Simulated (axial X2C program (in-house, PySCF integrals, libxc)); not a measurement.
Worked dissociation energy of LvF⁻: HF, two-component

All values were computed with an in-house all-electron X2C program for linear molecules (integrals from PySCF). Two-component (2c) means X2C with spin–orbit coupling and atomic mean-field two-electron Coulomb and Gaunt terms. Basis: Lv dyall-acv3z [15s17p12d9f1g], F dyall-av3z [7s6p3d2f] (cores contracted in-house); Gaussian nuclei, density fitting, unrestricted open shells. Masses: Lv 293 u (mass number), F 18.998 u.

Molecular state: Ω = 0 (closed shell).

| Quantity | Value |
| --- | --- |
| E(Lv) (2M_J = 2) | -52107.578725 hartree |
| E(F-) (2M_J = 0) | -99.539106 hartree |
| E(LvF⁻) at Re | -52207.151728 hartree |
| ωe | 302.6 cm⁻¹ |
| ωexe | 2.32 cm⁻¹ |

Q: Work out De and D0.

A: De = -52107.578725 + (-99.539106) − (-52207.151728) = 0.03390 hartree = 0.922 eV. The zero-point energy is ωe/2 − ωexe/4 = 151 cm⁻¹ = 0.019 eV, so D0 = 0.904 eV.

Occupations by symmetry block were frozen at the best pattern of an incomplete PBE0 search. Closed shells are restricted here (equal orbitals for both partners); the stretched side of such a curve lies too high. De is counted from the lowest determinant-based energies of the atoms at the same level, without counterpoise correction. Hartree–Fock gets electron affinities wrong, so its lowest charge split need not be the true one. PBE0 can misorder states that lie within some tenths of an eV, so this need not be the ground state of the molecule. The nearest other 2c determinant of the search, Ω = 2, lies 0.21 eV up at the distance of the search.

Hartree–Fock lacks correlation and underbinds, often by eV.

Each atomic determinant is the lowest at this level and need not be a pure J level. Totals compare only within one Hamiltonian and basis.

Time and hardware: the run behind this (2 atoms in its input) needed 9.7 s (wall time) on one thread of Arm Neoverse V1. The host was shared with other jobs, which can slow a run.
